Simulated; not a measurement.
Values are calculated unless marked as measured or tabulated.
Fr4+, 83 electrons, occupied as [Xe] 4f14 5d9 6s2 6p3 5f1 (not the ground configuration). Level of theory: scalar-relativistic Kohn-Sham, BLYP, spin-polarised, spherical densities, finite nucleus; open shells are filled with parallel spins first (spin-orbit coupling, left out, can overturn this in heavy ions); Fermi nuclear charge, rms radius 5.6951 fm (a radial shooting solver on a logarithmic mesh with Libxc functionals).

X-ray form factor f0, the Fourier transform of the density (f0(0) = 83):

| sin(theta)/lambda (1/angstrom) | f0 (electrons) |
|---|---|
| 0.05 | 82.177 |
| 0.1 | 79.883 |
| 0.15 | 76.562 |
| 0.2 | 72.726 |
| 0.25 | 68.789 |
| 0.3 | 65.001 |
| 0.4 | 58.187 |
| 0.5 | 52.335 |
| 0.6 | 47.264 |
| 0.8 | 39.081 |
| 1 | 32.856 |
| 1.25 | 26.757 |
| 1.5 | 22.052 |
| 2 | 16.291 |

Timing: the run behind this took 0.4 s (wall time) on one thread (processor not recorded).
